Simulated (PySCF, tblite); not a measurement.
Isomers of C5H9O2Si (doublet state), one GFN2-xTB conformer each. Single-point energies are computed at B3LYP/pcH-1 (PySCF, gas phase, no added dispersion term), electronic only. GFN2-xTB treats the open shell by occupation alone, and not every SCF solution was tested for stability.

Question: Rank them by B3LYP/pcH-1 energy, lowest first (kcal/mol).
A. `[CH2:1]=[CH:2][C@@:3]1([CH3:4])[CH:5][O:6][SiH2:7][O:8]1` (doublet state) with C1–C2–C3–C4 133°
B. `[CH2:1]=[CH:2][CH2:3][CH2:4][C:5](=[O:6])[O:7][SiH2:8]` (doublet state) with C1–C2–C3–C4 -117°, C2–C3–C4–C5 -173°, C3–C4–C5–O6 26°, C4–C5–O7–Si8 177°, C5–O7–Si8–H 24° and 154°
C. `[CH2:1]=[CH:2][CH2:3][CH:4][C:5](=[O:6])[O:7][SiH3:8]` (doublet state) with C1–C2–C3–C4 -113°, C2–C3–C4–C5 -124°, C3–C4–C5–O6 -1°, C4–C5–O7–Si8 179°
D. `[CH2:1]=[CH:2][C@:3]1([CH3:4])[CH2:5][O:6][SiH:7][O:8]1` (doublet state) with C1–C2–C3–C4 -127°, C2–C3–C5–O6 -106°, C3–C5–O6–Si7 -15°, C5–O6–Si7–O8 10°, O6–Si7–O8–C3 0°

Answer: D (0.0), A (4.9), C (6.6), B (7.8).

Neighbours under 5.0 kcal/mol apart (C=C[C@]1(C)CO[SiH]O1 and C=C[C@@]1(C)[CH]O[SiH2]O1; C=C[C@@]1(C)[CH]O[SiH2]O1 and C=CC[CH]C(=O)O[SiH3]; C=CC[CH]C(=O)O[SiH3] and C=CCCC(=O)O[SiH2]) can change places with a better method, another conformer or zero-point energy. GFN2-xTB itself gives, in the same order: 0.0, 0.7, 21.9, 22.2. Both levels put the same isomer lowest; measured from each level's own lowest isomer, the values differ by up to 15.3 kcal/mol (C=CC[CH]C(=O)O[SiH3]: 21.9 against 6.6).

Q: What happens when harmonic zero-point energies from GFN2-xTB frequencies are added?

A: 
| SMILES | ZPE (kcal/mol) | electronic (kcal/mol) | with ZPE (kcal/mol) |
| --- | --- | --- | --- |
| C=C[C@]1(C)CO[SiH]O1 | 81.8 | 0.0 | 0.0 |
| C=C[C@@]1(C)[CH]O[SiH2]O1 | 78.8 | 4.9 | 1.8 |
| C=CC[CH]C(=O)O[SiH3] | 76.0 | 6.6 | 0.8 |
| C=CCCC(=O)O[SiH2] | 78.8 | 7.8 | 4.7 |

The zero-point energies span 5.8 kcal/mol. The lowest isomer stays, but the order above it changes.

Wall-clock times with 17 atoms in the input: PySCF (4 runs), 93 s to 3.1 min each. They ran on one thread of various Arm Neoverse processors. Each time covers all that its run computed. The hosts were shared, so the times are rough.
